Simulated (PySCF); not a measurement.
An EPR job on `[BH][C@@H]1[C@@H](F)[C@@H](F)[C@H]1CCl` [radical].

Computed with UKS B3LYP, pcH-1 on B C Cl F H, non-relativistic, mean-field spin-orbit, GIAO (PySCF 2.14.0). Geometry: GFN2-xTB. The command runs a driver script over a list of jobs; the input below is this job's line of settings and its coordinates in Å.

Command:
```bash
OMP_NUM_THREADS=1 python probes_run.py task.json out
```

Input:
```
{"job": {"kind": "epr", "basis": "pcH-1"}, "charge": 0, "multiplicity": 2}
B     -0.148330     1.021849     2.234121
C     -0.211120     0.760001     0.718934
C     -1.514832     0.287796     0.028279
F     -1.775631     0.982613    -1.123895
C     -0.845380    -1.073517    -0.235353
F     -0.991486    -1.595459    -1.488287
C      0.531879    -0.471973     0.097581
C      1.333099    -0.131227    -1.143053
Cl     2.752101     0.854709    -0.694275
H      0.759236     0.872763     2.940746
H      0.134521     1.696742     0.262166
H     -2.441514     0.282922     0.608455
H     -1.171474    -1.840935     0.473272
H      1.136010    -1.056482     0.792022
H      0.741041     0.451512    -1.849451
H      1.704280    -1.032371    -1.632676
```

Output:
```
UKS, coarse grid
  cycle   1  E = -879.29566757  |g| = 5.04e-01
  cycle   2  E = -879.20998678  |g| = 7.55e-01
  cycle   3  E = -879.37694641  |g| = 7.40e-02
  cycle   4  E = -879.37843292  |g| = 4.12e-02
  cycle   5  E = -879.37918685  |g| = 6.96e-03
  cycle   6  E = -879.37921103  |g| = 2.47e-03
  cycle   7  E = -879.37921443  |g| = 6.13e-04
UKS, final grid
  cycle   1  E = -879.37919456  |g| = 6.66e-04
  cycle   2  E = -879.37919441  |g| = 9.41e-04
  cycle   3  E = -879.37919480  |g| = 8.88e-05
  cycle   4  E = -879.37919481  |g| = 4.23e-05
  cycle   5  E = -879.37919482  |g| = 2.17e-05
E = -879.37919482 Eh   <S^2> = 0.7514 (exact 0.7500)
g shifts (ppm)      1          2          3
  rmc          -100       -100       -100
  gc             24         13        -10
  oz_so       -1168         22        243
  total       -1244        -65        133
hyperfine (MHz)  atom isotope    a_iso     a_fc   dipolar eigenvalues
    0   11B     343.29     343.37    -44.10    -43.24     87.34
    1   13C      24.50      24.51     -4.52     -3.47      7.99
    2   13C      37.38      37.39     -2.47     -2.15      4.62
    3   19F      -1.82      -1.82     -3.42     -2.62      6.04
    4   13C      -2.25      -2.25     -0.74      0.02      0.73
    5   19F       1.77       1.76     -3.09     -1.55      4.64
    6   13C      38.24      38.24     -4.64     -4.26      8.90
    7   13C       1.05       1.05     -0.70     -0.63      1.33
    8  35Cl       0.18       0.17     -0.36     -0.18      0.54
    9    1H      59.31      59.32    -19.79     -1.77     21.56
   10    1H      -4.47      -4.47     -5.23     -3.66      8.89
   11    1H      -1.33      -1.33     -4.01     -2.01      6.02
   12    1H      -0.49      -0.49     -1.66     -1.08      2.75
   13    1H      -1.67      -1.67     -3.79     -1.24      5.03
   14    1H       0.33       0.33     -1.15     -0.78      1.93
   15    1H       6.61       6.61     -0.93     -0.54      1.47
```

rmc, gc and oz_so are the mass-correction, gauge-correction and orbital-Zeeman/spin–orbit parts of the g shift along its three principal axes; a_iso is the isotropic hyperfine coupling and a_fc its Fermi-contact part. Atoms in this output count from 0.

How far is ⟨S²⟩ from the pure-spin value?

S = 0.5 gives S(S+1) = 0.75; the run has 0.7514, 0.0014 more.

Get g_iso from the total shifts.

Their mean is -392 ppm; added to g_e = 2.002319 it gives 2.00193.

Main results: ⟨S²⟩ 0.751; g_iso 2.0019.

Isolated species at its GFN2-xTB geometry (one conformer only).

Time: 2.6 min of wall time (grids of density and orbitals included); peak memory 1.0 GiB. Hardware: an Arm Neoverse V1 with one thread (shared host).
Labels such as C1 count atoms from 1, the log's own numbers from 0.
